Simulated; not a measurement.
Values are calculated unless marked as measured or tabulated.
Problem. Orbital eigenvalues (eV) of neutral nobelium, [Rn] 5f14 7s2, of relativity; Dirac values are averaged over j with weights 2j + 1. Spin-unpolarised spherical Kohn-Sham, PBE, point nucleus unless stated (finite: rms radius 5.8989 fm), a radial shooting solver on a logarithmic mesh with Libxc functionals. A level marked "c x" has the speed of light scaled by that factor.

| shell | non-rel. |
|---|---|
| 4p | -1361.1 |
| 4d | -1073.0 |
| 4f | -669.28 |
| 5s | -326.91 |
| 5p | -263.49 |
| 5d | -150.43 |
| 6s | -40.424 |
| 6p | -23.558 |
| 5f | -15.783 |
| 7s | -3.3823 |
| 6d (empty) | -2.0785 |
| 7p (empty) | -1.3405 |

Give the values at the level "Dirac, finite nucleus".

Solution. 
shell       Dirac, finite nucleus  change of magnitude (%)
4p                        -1558.4                   +14.49
4d                        -1064.5                    -0.79
4f                        -615.27                    -8.07
5s                        -469.14                   +43.51
5p                        -312.94                   +18.77
5d                        -145.82                    -3.07
6s                        -63.233                   +56.42
6p                        -27.624                   +17.26
5f                        -5.6332                   -64.31
7s                        -4.1365                   +22.30
6d (empty)                      -                        -
7p (empty)                      -                        -

Run times: of two timed runs behind this, the shorter needed 0.13 s of wall time and the longer 0.21 s, on one thread (processor not recorded).
